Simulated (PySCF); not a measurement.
## Heavy-atom effects in `CC(C)[SeH]`, C$_{3}$H$_{8}$Se

Numbering as in the mapped SMILES `[CH3:1][CH:2]([CH3:3])[SeH:4]`; H(Xn) means a hydrogen on atom n.

Method: GIAO shieldings at PBE0/pcJ-1 (dyall-v2z on Se), no solvent, finite nuclei, PBE0-D3(BJ)/def2-SVP geometry; PySCF 2.14 with density-fitted X2C routines.

Equivalent atoms are averaged.

Isotropic shieldings, without relativity:
```json
{"atoms": "Se4", "σ (ppm)": "1611"}
{"atoms": "C1/C3", "σ (ppm)": "152.5"}
{"atoms": "C2", "σ (ppm)": "146.0"}
{"atoms": "H(C1)/H(C3)", "σ (ppm)": "29.91"}
{"atoms": "H(C2)", "σ (ppm)": "29.00"}
{"atoms": "H(Se4)", "σ (ppm)": "29.58"}
```

(1) How do these values change with scalar relativity and with spin–orbit coupling?

(2) How much does spin–orbit coupling lower the total energy, and what happens to the HOMO–LUMO gap?

Answers

(1) 
```
      atoms  place against the nearest atom past Zn  scalar change  spin change  σ, full (ppm)
        Se4                                  itself            -27         +276           1860
      C1/C3                            2 bonds away           -0.1         +0.3          152.7
         C2                                  bonded           -1.8        +10.8          155.1
H(C1)/H(C3)                            3 bonds away          -0.01        -0.13          29.76
      H(C2)                            2 bonds away          -0.02        -0.21          28.77
     H(Se4)                                  bonded          -0.02        +3.02          32.58
```

Scalar change: spin-free X2C less non-relativistic. Spin change: spin–orbit X2C less spin-free X2C; at a heavy nucleus it also holds the spin-dependent field terms, which shield all compounds of the element alike (a few ppm at F already). Among H and C the largest spin change is at C2 (bonded): shielded by 10.8 ppm, so its chemical shift falls against a spin-free estimate.

(2) With screened-nuclear spin–orbit coupling the energy falls by 1.8 eV, nearly all of it in the cores of the heavy atoms; the gap stays at 6.64 eV.

Time and hardware: 3 timed runs behind this (PBE0/pcJ-1 Se:dyall-v2z NMR shielding; inputs of 12 atoms) needed 42 s to 2.3 min of wall time each, on one thread of Arm Neoverse V1. The hosts were shared with other jobs, which can slow a run.
